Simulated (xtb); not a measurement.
xtb input (GFN2-xTB):

```bash
xtb mol.xyz --gfn 2 --sp --chrg 1 --uhf 1
```
mol.xyz:
```
2

Sb    -0.00000000    -0.00000000    -1.02416695
Br     0.00000000     0.00000000     1.49235756
```

Output:

```
           -------------------------------------------------
          |                Calculation Setup                |
           -------------------------------------------------

           -------------------------------------------------
          |                 G F N 2 - x T B                 |
           -------------------------------------------------

        Reference                      10.1021/acs.jctc.8b01176
      * Hamiltonian:
        H0-scaling (s, p, d)           1.850000    2.230000    2.230000
        zeta-weighting                 0.500000
      * Dispersion:
        s8                             2.700000
        a1                             0.520000
        a2                             5.000000
        s9                             5.000000
      * Repulsion:
        kExp                           1.500000    1.000000
        rExp                           1.000000
      * Coulomb:
        alpha                          2.000000
        third order                    shell-resolved
        anisotropic                    true
        a3                             3.000000
        a5                             4.000000
        cn-shift                       1.200000
        cn-exp                         4.000000
        max-rad                        5.000000

          ...................................................
          :                      SETUP                      :
          :.................................................:
          :  # basis functions                  20          :
          :  # atomic orbitals                  18          :
          :  # shells                            6          :
          :  # electrons                        11          :
          :  max. iterations                   250          :
          :  Hamiltonian                  GFN2-xTB          :
          :  restarted?                      false          :
          :  GBSA solvation                  false          :
          :  PC potential                    false          :
          :  electronic temp.          300.0000000     K    :
          :  accuracy                    1.0000000          :
          :  -> integral cutoff          0.2500000E+02      :
          :  -> integral neglect         0.1000000E-07      :
          :  -> SCF convergence          0.1000000E-05 Eh   :
          :  -> wf. convergence          0.1000000E-03 e    :
          :  Broyden damping             0.4000000          :
          :  net charge                          1          :
          :  unpaired electrons                  1          :
          ...................................................

 iter      E             dE          RMSdq      gap      omega  full diag
   1     -5.8411444 -0.584114E+01  0.266E+01    0.00       0.0  T
   2     -5.7807338  0.604106E-01  0.239E+01    0.00       1.0  T
   3     -5.7193417  0.613921E-01  0.138E+01    0.00       1.0  T
   4     -5.8328867 -0.113545E+00  0.505E+00    0.00       1.0  T
   5     -5.8500383 -0.171516E-01  0.440E+00    0.00       1.0  T
   6     -5.8509955 -0.957218E-03  0.258E+00    0.00       1.0  T
   7     -5.8530590 -0.206349E-02  0.222E+00    0.00       1.0  T
   8     -5.8590075 -0.594848E-02  0.141E+00    0.00       1.0  T
   9     -5.8617751 -0.276761E-02  0.518E-02    0.00       1.4  T
  10     -5.8617782 -0.310319E-05  0.209E-02    0.00       3.4  T
  11     -5.8617780  0.174492E-06  0.157E-02    0.00       4.5  T
  12     -5.8617783 -0.213698E-06  0.515E-03    0.00      13.7  T
  13     -5.8617783 -0.174075E-07  0.454E-04    0.00     155.7  T
  14     -5.8617783 -0.164529E-09  0.317E-04    0.00     222.8  T

   *** convergence criteria satisfied after 14 iterations ***

         #    Occupation            Energy/Eh            Energy/eV
      -------------------------------------------------------------
         1        2.0000           -1.2086186             -32.8882
         2        2.0000           -1.0540055             -28.6809
         3        2.0000           -0.7172205             -19.5166
         4        2.0000           -0.6880030             -18.7215
         5        2.0000           -0.6880030             -18.7215
         6        0.5000           -0.6145890             -16.7238 (HOMO)
         7        0.5000           -0.6145890             -16.7238 (LUMO)
         8                         -0.5206303             -14.1671
         9                         -0.2930109              -7.9732
        10                         -0.2930109              -7.9732
        11                         -0.2470443              -6.7224
       ...                                ...                  ...
        18                          0.3788744              10.3097
      -------------------------------------------------------------
                  HL-Gap            0.0000000 Eh            0.0000 eV
             Fermi-level           -0.6329425 Eh          -17.2232 eV

 SCC (total)                   0 d,  0 h,  0 min,  0.002 sec
 SCC setup                      ...        0 min,  0.000 sec (  3.023%)
 Dispersion                     ...        0 min,  0.000 sec (  0.746%)
 classical contributions        ...        0 min,  0.000 sec (  0.476%)
 integral evaluation            ...        0 min,  0.000 sec ( 17.082%)
 iterations                     ...        0 min,  0.001 sec ( 60.272%)
 molecular gradient             ...        0 min,  0.000 sec ( 15.659%)
 printout                       ...        0 min,  0.000 sec (  2.424%)

         :::::::::::::::::::::::::::::::::::::::::::::::::::::
         ::                     SUMMARY                     ::
         :::::::::::::::::::::::::::::::::::::::::::::::::::::
         :: total energy              -5.859817560251 Eh    ::
         :: gradient norm              0.017726333185 Eh/a0 ::
         :: HOMO-LUMO gap              0.000000000000 eV    ::
         ::.................................................::
         :: SCC energy                -5.861778271548 Eh    ::
         :: -> isotropic ES            0.151578354558 Eh    ::
         :: -> anisotropic ES          0.000426517936 Eh    ::
         :: -> anisotropic XC         -0.015177732124 Eh    ::
         :: -> dispersion             -0.001036347793 Eh    ::
         :: repulsion energy           0.001960711296 Eh    ::
         :: add. restraining           0.000000000000 Eh    ::
         :: total charge               1.000000000000 e     ::
         :::::::::::::::::::::::::::::::::::::::::::::::::::::

           -------------------------------------------------
          |                Property Printout                |
           -------------------------------------------------

    * Orbital Energies and Occupations

         #    Occupation            Energy/Eh            Energy/eV
      -------------------------------------------------------------
         1        2.0000           -1.2086186             -32.8882
         2        2.0000           -1.0540055             -28.6809
         3        2.0000           -0.7172205             -19.5166
         4        2.0000           -0.6880030             -18.7215
         5        2.0000           -0.6880030             -18.7215
         6        0.5000           -0.6145890             -16.7238 (HOMO)
         7        0.5000           -0.6145890             -16.7238 (LUMO)
         8                         -0.5206303             -14.1671
         9                         -0.2930109              -7.9732
        10                         -0.2930109              -7.9732
        11                         -0.2470443              -6.7224
        12                         -0.2470443              -6.7224
        13                         -0.2080650              -5.6617
Note: The following floating-point exceptions are signalling: IEEE_DENORMAL
normal termination of xtb
        14                         -0.2080650              -5.6617
        15                         -0.2008711              -5.4660
        16                         -0.2008711              -5.4660
        17                         -0.1533127              -4.1718
        18                          0.3788744              10.3097
      -------------------------------------------------------------
                  HL-Gap            0.0000000 Eh            0.0000 eV
             Fermi-level           -0.6329425 Eh          -17.2232 eV

     #   Z          covCN         q      C6AA      α(0)
     1  51 Sb       0.843     0.750   399.258    39.838
     2  35 Br       0.843     0.250   178.054    21.514

 Mol. C6AA /au·bohr⁶  :       1101.583021
 Mol. C8AA /au·bohr⁸  :      97289.567670
 Mol. α(0) /au        :         61.352293

Wiberg/Mayer (AO) data.
largest (>0.10) Wiberg bond orders for each atom

 ---------------------------------------------------------------------------
     #   Z sym  total        # sym  WBO       # sym  WBO       # sym  WBO
 ---------------------------------------------------------------------------
     1  51 Sb   1.733 --     2 Br   1.733
     2  35 Br   1.733 --     1 Sb   1.733
 ---------------------------------------------------------------------------

Topologies differ in total number of bonds
Writing topology from bond orders to xtbtopo.mol

molecular dipole:
                 x           y           z       tot (Debye)
 q only:        0.000       0.000      -0.746
   full:       -0.000      -0.000      -2.682       6.818
molecular quadrupole (traceless):
                xx          xy          yy          xz          yz          zz
 q only:       -2.399       0.000      -2.399       0.000       0.000       4.798
  q+dip:       -1.136       0.000      -1.136       0.000       0.000       2.271
   full:        0.398       0.000       0.398       0.000       0.000      -0.796

           -------------------------------------------------
          | TOTAL ENERGY               -5.859817560251 Eh   |
          | GRADIENT NORM               0.017726333185 Eh/α |
          | HOMO-LUMO GAP               0.000000000000 eV   |
           -------------------------------------------------

------------------------------------------------------------------------
------------------------------------------------------------------------
 total:
 SCF:
```
